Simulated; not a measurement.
A made-up structure of CH₄B₂O, singlet:

B1  (-0.495, 0.853, -0.440)
B2  (0.576, 0.529, 0.688)
O3  (0.723, -0.814, 0.692)
C4  (-0.163, -0.727, -0.262)
H5  (-1.192, 1.651, -1.103)
H6  (1.140, 0.961, 1.352)
H7  (-0.997, -1.302, 0.182)
H8  (0.408, -1.152, -1.109)
(Å)

It is relaxed with PBE-D4/def2-SVP and then PBE0-D4/def2-TZVP. Atoms count as bonded within 1.22 times the sum of their covalent radii (H–H: 0.88 Å). The end point is not checked to be a true minimum.

Question: Does its bonding change? (A judgement: the text doesn't fix the answer.)

Answer: Computed: Yes. Formed: none; broken: B2–C4.

Where it ends: The first stage lowers the energy by 3.51 eV in 7 steps. It ends as CH₄B₂O ([BH]1[BH][O][CH2]1):
```xyz
8
angstrom
B -0.4691 0.7790 -0.4193
B 0.7031 0.6685 0.8426
O 0.7296 -0.6903 0.7132
C -0.2594 -0.7870 -0.3739
H -1.1692 1.4599 -1.1015
H 1.3831 1.2334 1.6480
H -1.1092 -1.4014 -0.0568
H 0.1912 -1.2621 -1.2522
```

Labels in which every atom is bracketed show which atoms are joined, not bond orders.

For scale, one of the runs: PBE0-D4/def2-TZVP relaxation, 148 basis functions, launched by `dft run in.yaml --threads 2 --pin off --events-out ev --progress --plain --max-ram 4352MiB`. Hardware: 2 CPU threads of an Intel Xeon 6975P-C, shared host. Wall time about 13 s.
